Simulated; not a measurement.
`N#C[SiH2]Cl` + Cl• → `N#C[SiH]Cl`• + HCl at 298.15 K and 1 bar (hydrogen abstraction from the Si–H bond).

Gas-phase electronic energies from the program, PBE0-D4/def2-TZVP geometries. CBS: MP2 limit from def2 TZ/QZ plus the TZ coupled-cluster correction, frozen cores. This one scheme is used for every species, atoms too. Open shells (•) are unrestricted, without spin–orbit coupling. Spin–orbit coupling would lower the free atoms: a little for Cl.

```json
{"species": "`N#C[SiH2]Cl`", "CCSD(T)/CBS energy (Eh)": "-842.84721", "H − E (kJ/mol)": "87.3", "S (J/(mol·K))": "307.3"}
{"species": "Cl•", "CCSD(T)/CBS energy (Eh)": "-459.70966", "H − E (kJ/mol)": "6.2", "S (J/(mol·K))": "168.3"}
{"species": "`N#C[SiH]Cl`•", "CCSD(T)/CBS energy (Eh)": "-842.19118", "H − E (kJ/mol)": "62.3", "S (J/(mol·K))": "310.8"}
{"species": "HCl", "CCSD(T)/CBS energy (Eh)": "-460.38127", "H − E (kJ/mol)": "26.6", "S (J/(mol·K))": "186.8"}
```

H − E and S are ideal-gas, rigid-rotor, harmonic terms from PBE0-D4/def2-TZVP, for one conformer and one mirror image of each species, with the whole ground term of open shells counted as degenerate. 1 Eh = 2625.50 kJ/mol, R = 8.31446 J/(mol·K).

Task: By hand: ΔE, ΔH, ΔS and ΔG.

Result: ΔE = (-842.19118) + (-460.38127) − (-842.84721) − (-459.70966) = -0.01558 Eh = -40.9 kJ/mol. Δ(H − E) = 62.3 + 26.6 − 87.3 − 6.2 = -4.6, so ΔH = -45.5 kJ/mol. ΔS = 310.8 + 186.8 − 307.3 − 168.3 = 22.0 J/(mol·K). ΔG = -45.5 − 298.15 × (22.0)/1000 = -52.1 kJ/mol.

Task: By hand: the equilibrium constant, and the temperature at which ΔG would vanish if ΔH and ΔS stayed fixed.

Result: log₁₀ K = −ΔG/(RT ln 10) = 9.1. ΔH and −TΔS have one sign here, so there is no such temperature.

ΔH outweighs TΔS. A doubt of 5 kJ/mol in ΔE shifts log₁₀ K by 0.9 here. Other conformers and mirror images would add mixing entropy, several J/(mol·K) or more a flexible species. These are equilibria of isolated gas molecules and say nothing of rates. Largest T1 diagnostic: 0.022 (customary marks: 0.02 for closed shells, 0.045 for open ones).

Wall times of runs on species here (2 to 6 atoms): PBE0-D4/def2-TZVP relaxation (3 runs), 0.65 to 27 s each; PBE0-D4/def2-TZVP vibrational analysis (3 runs), 1.5 to 67 s each. They ran on 2 threads (processor not recorded). The program was a development build.
